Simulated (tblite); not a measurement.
C₇H₈CuN, triplet, at the geometry of the source list (GFN-xTB shapes and energies of metal compounds can be far from the true ones) (the multiplicity is a formal guess); tblite 0.6.0 with GFN1-xTB.

The tblite input:
```
$ tblite run mol.xyz --method gfn1 --charge 0 --spin 2 --guess eeq --json tblite.json --no-restart

# file mol.xyz
17

Cu    -0.15700000    -0.05940000    -0.22970000
C     -2.08770000    -0.64720000    -0.99490000
C     -1.12710000    -1.60180000    -1.39060000
C     -0.17370000    -0.95050000    -2.20060000
C     -0.54490000     0.40630000    -2.30600000
C     -1.72780000     0.59380000    -1.56120000
H     -2.98270000    -0.84810000    -0.42900000
H     -1.16110000    -2.65790000    -1.17820000
H      0.64870000    -1.42200000    -2.71350000
H     -0.05480000     1.14980000    -2.91310000
H     -2.29980000     1.50530000    -1.50130000
C      2.20380000     0.85620000     3.28850000
N      1.44550000     0.56290000     2.16050000
C      0.81160000     0.31330000     1.21620000
H      2.13080000     1.92260000     3.50960000
H      3.24720000     0.59390000     3.10520000
H      1.82920000     0.28290000     4.13840000
```

Question: Predict the main parts of the log of this tblite run.

Answer: 
```
xTB calculator
 | screened Coulomb repulsion
 | Coulomb electrostatics
 |  * isotropic Klopman-Ohno-Mataga-Nishimoto electrostatics
 |  * onsite third-order electrostatics
 | DFT-D3(BJ) dispersion correction

halogen bonding energy    0.0000000000000E+00 Eh
repulsion energy          4.0559083374975E-01 Eh
dispersion energy        -6.9115296957470E-03 Eh
number of electrons       5.2000000000000E+01 e
integral cutoff           3.2615407794351E+01 bohr

------------------------------------------------------------
  cycle        total energy    energy error   density error
------------------------------------------------------------
      1     -26.51634535494  -2.6915025E+01   6.9557542E-01
      2     -26.35886648827   1.5747887E-01   4.4690191E-01
      3     -24.91447150422   1.4443950E+00   4.2442019E-01
      4     -26.52148983807  -1.6070183E+00   8.3310642E-02
      5     -26.54109731166  -1.9607474E-02   4.5799599E-02
      6     -26.55406676804  -1.2969456E-02   2.5060551E-02
      7     -26.55390465981   1.6210823E-04   2.2991261E-02
      8     -26.55516405467  -1.2593949E-03   7.4754270E-03
      9     -26.55509988228   6.4172393E-05   4.5466746E-03
     10     -26.55526597868  -1.6609641E-04   1.6213775E-03
     11     -26.55528451088  -1.8532195E-05   3.8893105E-04
     12     -26.55528384883   6.6204853E-07   4.0652500E-04
     13     -26.55528530355  -1.4547229E-06   5.9834297E-05
     14     -26.55528531263  -9.0752046E-09   4.3465669E-05
     15     -26.55528530346   9.1731387E-09   4.3803312E-05
     16     -26.55528532093  -1.7477063E-08   8.0012137E-06
------------------------------------------------------------

electronic energy        -2.6953964624988E+01 Eh
total energy             -2.6555285320934E+01 Eh

Post processing:
 | Mayer-Wiberg bond orders

[Info] JSON dump of results written to 'tblite.json'
```
